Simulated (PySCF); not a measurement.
Work out the structure from these simulated measurements.

Elements present: C, F, H, S and Si. Monoisotopic mass: 119.9865 u.

* Triplet: lowest triplet excitation (Tamm–Dancoff): 2.51 eV [TDA PBE0/def2-SVPD]
* Dipole: 1.57 D [PBE0/def2-SVPD]
* UV, strongest line: among the 8 lowest singlet transitions: S7 at 6.64 eV (187 nm, f = 0.546) [TDDFT PBE0/def2-SVPD]
* UV, first state: lowest singlet excitation: 2.85 eV (436 nm, f = 0.000) [TDDFT PBE0/def2-SVPD]
* Polarisability: 89.9 au [PBE0/def2-SVPD]
* 13C NMR: chemical shifts (computed TMS as zero) by class: 239.1 (1 C), 79.2 (1 C), 39.8 (1 C) ppm [GIAO PBE0/pcSseg-1]
* NMR, other nuclei: isotropic shieldings of nuclei other than C and H, by class: 472 (1 F), 390 (1 Si), 329 (1 S) ppm [GIAO PBE0/pcSseg-1]
* 1H NMR: chemical shifts (computed TMS as zero) by class: 4.97 (2 H), 4.77 (2 H), 3.92 (1 H) ppm [GIAO PBE0/pcSseg-1]
* Rotational structure: rotational constants A, B, C: 7.849, 0.802, 0.750 GHz [GFN2-xTB]

Electronic properties: PySCF, gas phase, density fitting. Levels stand in brackets. Isolated species at its GFN2-xTB geometry (one conformer only). NMR classes are plain means over equivalent atoms (diastereotopic ones count apart unless rotation or inversion swaps them), as if these changed places fast.

Question: Which formula fits the mass and the elements?

Answer: C3H5FSSi (calculated 119.9865). No other formula that holds each of these elements comes within 0.0003 u with a fitting electron parity and a possible valence count.

Question: What is the compound? Reason from the data.

Answer: Numbering: `[F:1][CH2:2][SiH2:3][CH:4]=[C:5]=[S:6]`. Its formula, C3H5FSSi, gives 2 degrees of unsaturation: 0 rings and 2 π bonds in the structure found. 3 carbons fall into 3 classes; from least to most shielded: central carbon of cumulated double bonds [C5] (239.1 ppm), sp3 C–F carbon [C2] (79.2 ppm), outer carbon of cumulated double bonds [C4] (39.8 ppm). Hydrogen classes from least to most shielded: 2 H on an sp3 C–F carbon, C2 (4.97 ppm), 2 H on an SiH2 silicon, Si3 (4.77 ppm), 1 H on an outer carbon of cumulated double bonds, C4 (3.92 ppm). The other shieldings belong to: 472 ppm, alkyl fluorine [F1]; 390 ppm, SiH2 silicon [Si3]; 329 ppm, sulfur bonded to C [S6]. S1 is mainly HOMO→LUMO (weight 1.00); the largest Löwdin shares of the orbital it empties are 0.44 on the sulfur bonded to C, 0.27 on the outer carbon of cumulated double bonds and 0.20 on the central carbon of cumulated double bonds, of the orbital it fills 0.38 on the sulfur bonded to C, 0.37 on the central carbon of cumulated double bonds, 0.11 on the outer carbon of cumulated double bonds and 0.06 on the SiH2 silicon. The optimised geometry has point group C1 and is an asymmetric top. Structure: `FC[SiH2]C=C=S`. Computed isomers that give other values at the same levels: `F[Si@H]1C=CSC1` (13C chemical shifts (computed TMS as zero) by class: 167.4 (1 C), 116.5 (1 C), 17.3 (1 C) ppm); `F[Si@@H]1CC=CS1` (13C chemical shifts (computed TMS as zero) by class: 133.8 (1 C), 128.7 (1 C), 25.7 (1 C) ppm); `F[C@@H]1[SiH2]C=CS1` (13C chemical shifts (computed TMS as zero) by class: 159.8 (1 C), 112.0 (1 C), 97.5 (1 C) ppm). The assignments are read from this structure; whether some other isomer fits the data as well wasn't checked.

The values belong to the conformer `[F:1][CH2:2][SiH2:3][CH:4]=[C:5]=[S:6]`: F1–C2–Si3–C4 55°, C2–Si3–C4–C5 158°.

Wall-clock times with 11 atoms in the input: PBE0/pcSseg-1 NMR shielding (4 runs), 29 to 30 s each; TDDFT PBE0/def2-SVPD, 40 s. They ran on one thread of Arm Neoverse N1. This isn't a like-for-like benchmark. The hosts were shared, so the times are rough.
